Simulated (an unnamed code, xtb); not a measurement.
Two isomers of C6H10N+

We compare a, `C=C1C=[N+](C)CC1`, a singlet, with b, `C=C(C)C[N+]#CC`, a singlet. Both are isolated ions in the gas phase, relaxed with B3LYP/def2-SVP; the shapes shown needn't be the lowest conformers.

a (Å):

```xyz
17

C     1.3606    0.2303    2.2146
C     0.9354    0.6468    1.0059
C    -0.2250    0.1038    0.3422
C    -1.5275    0.3451   -1.7368
C     0.5626    1.7031   -1.1381
C     1.5095    1.7133    0.0823
N    -0.4433    0.6578   -0.8119
H     0.8338   -0.5566    2.7613
H     2.2449    0.6631    2.6903
H    -0.8799   -0.6850    0.7245
H    -2.1309    1.2493   -1.9099
H    -2.1602   -0.4482   -1.3199
H    -1.1030    0.0154   -2.6975
H     1.0545    1.4264   -2.0836
H     0.0321    2.6543   -1.3007
H     2.5440    1.4752   -0.2064
H     1.5266    2.6978    0.5727
```

b (Å):

```json
{"atom": "C", "x (Å)": "-0.0186", "y (Å)": "0.0126", "z (Å)": "-2.7327"}
{"atom": "C", "x (Å)": "-0.7770", "y (Å)": "-0.8255", "z (Å)": "-2.0150"}
{"atom": "C", "x (Å)": "-1.1806", "y (Å)": "-2.2071", "z (Å)": "-2.4553"}
{"atom": "C", "x (Å)": "-1.3308", "y (Å)": "-0.3511", "z (Å)": "-0.6822"}
{"atom": "C", "x (Å)": "-0.2595", "y (Å)": "-1.6665", "z (Å)": "1.2891"}
{"atom": "C", "x (Å)": "0.3574", "y (Å)": "-2.4014", "z (Å)": "2.3714"}
{"atom": "N", "x (Å)": "-0.7518", "y (Å)": "-1.0785", "z (Å)": "0.4321"}
{"atom": "H", "x (Å)": "0.3604", "y (Å)": "-0.2759", "z (Å)": "-3.7167"}
{"atom": "H", "x (Å)": "0.2373", "y (Å)": "1.0161", "z (Å)": "-2.3808"}
{"atom": "H", "x (Å)": "-0.8605", "y (Å)": "-2.9816", "z (Å)": "-1.7362"}
{"atom": "H", "x (Å)": "-0.7374", "y (Å)": "-2.4559", "z (Å)": "-3.4287"}
{"atom": "H", "x (Å)": "-2.2773", "y (Å)": "-2.2891", "z (Å)": "-2.5484"}
{"atom": "H", "x (Å)": "-2.4199", "y (Å)": "-0.5089", "z (Å)": "-0.6026"}
{"atom": "H", "x (Å)": "-1.1172", "y (Å)": "0.7114", "z (Å)": "-0.4940"}
{"atom": "H", "x (Å)": "1.3299", "y (Å)": "-2.7988", "z (Å)": "2.0378"}
{"atom": "H", "x (Å)": "0.5112", "y (Å)": "-1.7272", "z (Å)": "3.2299"}
{"atom": "H", "x (Å)": "-0.2988", "y (Å)": "-3.2346", "z (Å)": "2.6716"}
```

**Question.** Which of the two would you expect CCSD(T)/def2-SVP + ΔMP2/def2-TZVPP electronic energies to favour?

**Answer.** Structure a; the calculation gives E(b) − E(a) = +23.1 kcal/mol.

How the difference moves with the method:

| level | geometry | E(b) − E(a) (kcal/mol) | departure from the last row (kcal/mol) | job, with rough time for the two |
| --- | --- | --- | --- | --- |
| GFN2-xTB | GFN2-xTB | +30.8 | +7.8 | optimisation |
| HF/STO-3G | GFN2-xTB | +49.3 | +26.2 | single point, 0.36 s |
| r2SCAN-D4/def2-SVP | GFN2-xTB | +29.2 | +6.1 | single point, 3.8 s |
| B3LYP/def2-SVP | B3LYP/def2-SVP | +23.9 | +0.9 | optimisation, 50 s |
| HF/def2-SVP | B3LYP/def2-SVP | +22.2 | −0.8 | part of the CCSD(T) run |
| MP2/def2-SVP | B3LYP/def2-SVP | +21.2 | −1.9 | part of the CCSD(T) run |
| CCSD(T)/def2-SVP | B3LYP/def2-SVP | +23.3 | +0.2 | single point |
| CCSD(T)/def2-SVP + ΔMP2/def2-TZVPP | B3LYP/def2-SVP | +23.1 |  | single point, 100 s |

As drawn, b has 1 C≡N in place of 1 C=N, 1 C–N. Structure a has a 5-membered ring, b no ring.

None of the levels shown reverses the order. The largest departure from CCSD(T)/def2-SVP + ΔMP2/def2-TZVPP is that of HF/STO-3G, 26.2 kcal/mol. The last row adds to CCSD(T) the change of the MP2 difference between the two basis sets, here −0.2 kcal/mol.

With thermal terms from frequencies at re-optimised GFN2-xTB minima (ideal gas, soft modes damped towards free rotors, one conformer each, 298.15 K, 1 atm): the zero-point term adds −3.0 kcal/mol; ΔH is +21.4 and ΔG +18.2 kcal/mol.

The correlated steps freeze 7 core orbitals. Programs: unnamed code, xtb 6.7.1; the last row on 4 threads of Arm Neoverse V1 on a shared host.
